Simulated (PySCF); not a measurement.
# Ionisation energy of Md⁷⁸⁺ by level of theory

Md⁷⁸⁺ [Ar] 3d5 [3d3/2^4 3d5/2^1, M_J = 5/2] → Md⁷⁹⁺ [Ar] 3d4 [3d3/2^4, M_J = 0], as a difference of total energies. Computed with PySCF 2.14 in an uncontracted even-tempered set (15 s from 31 bohr⁻², ratio 2.8; 13 p from 41 bohr⁻², ratio 2.8; 8 d from 41 bohr⁻², ratio 2.8; 3 f from 130 bohr⁻², ratio 3), with the two-component X2C-1e Hamiltonian. Correlated levels: [Ne] frozen; the 70 highest virtual spinors dropped. "Screened" scales the spin-orbit matrix elements by Boettger's factors to mimic the two-electron term; Breit and QED terms are absent.

| method | ionisation energy (eV) |
| --- | --- |
| GHF (spin-free) | 10578.0 |
| GMP2 (spin-free) | 10578.0 |
| GHF (screened spin-orbit) | 10412.2 |
| GMP2 (screened spin-orbit) | 10412.1 |

Breit and QED terms and the two-electron picture change are absent.

The spin-free rows relax to the high-spin LS determinant and lack the spin-orbit shift.

The labels give the starting determinants; with spin-orbit coupling the two ends relaxed to ⟨J²⟩ = 8.75, ⟨L²⟩ = 7.50, ⟨S²⟩ = 2.70 and ⟨J²⟩ = 0.00, ⟨L²⟩ = 2.66, ⟨S²⟩ = 2.66.

For comparison: 10410 ± 120 eV (theoretical estimate listed by NIST; NIST Atomic Spectra Database, ionization energies).
